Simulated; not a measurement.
Reactions of C$_{2}$H$_{5}$NO (`C=C(N)O`).

Calculated with an electronic-structure code (gas phase, PBE0-D4/def2-TZVP geometries, no zero-point term in ΔE). CBS: MP2 limit from def2 TZ/QZ plus the TZ coupled-cluster correction, frozen cores. This one scheme is used for every species. DFT in def2-TZVPP. B3LYP here is the variant with VWN-RPA as its local correlation; programs differ in this. Elements past krypton have def2 core potentials. For Br, I outer-core shells are correlated without core-valence functions, which leaves a few kJ/mol of doubt a bond. Scalar relativity is left out up to krypton. Each species was taken in one conformer, which may not be the lowest.

```csv
reaction,B3LYP-D4 (kJ/mol),r2SCAN-D4 (kJ/mol),MP2/CBS(def2) (kJ/mol),CCSD/CBS(def2) (kJ/mol),CCSD(T)/CBS(def2) (kJ/mol)
`C=C(N)O` + HI → `C=C(N)I` + H₂O,7,12,-20,-2,-7
`C=C(N)O` + CH₃SH → `C=C(O)SC` + NH₃,4,5,-7,2,-3
`C=C(N)O` + NH₃ → `C=C(N)N` + H₂O,-10,-7,-19,-15,-15
`C=C(N)O` + HBr → `C=C(O)Br` + NH₃,32,34,22,30,26
```

Largest T1 diagnostic: 0.012, for `C=C(O)SC`.

Wall times of runs on species here (2 to 11 atoms): PBE0-D4/def2-TZVPP single point (10 runs), 0.2 to 4.2 s each; CCSD(T)/def2-TZVPP single point (10 runs), 0.3 s to 2 min each. They ran on 2 to 4 threads of various AMD EPYC, Arm Neoverse and Intel Xeon processors (where recorded). Some hosts were shared, and the program was a development build.
